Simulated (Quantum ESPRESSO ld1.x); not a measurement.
Es LXXXIII, configuration [Ne] 3s2 3p5 (the NIST ground configuration). Method: Dirac Kohn-Sham, LDA (Slater exchange, Perdew-Zunger correlation), spin-unpolarised, spherical densities, point nucleus; open shells fill j = l - 1/2 first; computed with ld1.x of Quantum ESPRESSO 7.5.

Normalised radial functions P(r) = r R(r) (large component), r in bohr:

| r | 3p1/2 |
|---|---|
| 0.0006292 | 0.1148 |
| 0.0007809 | 0.1364 |
| 0.0009614 | 0.1616 |
| 0.001193 | 0.1935 |
| 0.001481 | 0.2329 |
| 0.001838 | 0.2817 |
| 0.002281 | 0.3425 |
| 0.002808 | 0.4152 |
| 0.003486 | 0.5087 |
| 0.004326 | 0.6247 |
| 0.005369 | 0.7669 |
| 0.006663 | 0.9381 |
| 0.008204 | 1.1303 |
| 0.01018 | 1.3530 |
| 0.01264 | 1.5845 |
| 0.01568 | 1.7953 |
| 0.01931 | 1.9335 |
| 0.02397 | 1.9423 |
| 0.02974 | 1.7306 |
| 0.03692 | 1.2199 |
| 0.04582 | 0.3768 |
| 0.05641 | -0.6901 |
| 0.07001 | -1.8692 |
| 0.08689 | -2.8067 |
| 0.1078 | -3.1820 |
| 0.1338 | -2.8612 |
| 0.1648 | -2.0639 |
| 0.2045 | -1.1309 |
| 0.2538 | -0.4520 |
| 0.315 | -0.1234 |
| 0.391 | -0.0211 |

3p1/2: eigenvalue -13203.1 eV, 1 radial node at r = 0.0495 bohr, <r> = 0.115 bohr, 90 % of the charge inside 0.174 bohr.

The calculation behind this took 1.1 s on one thread (processor not recorded).
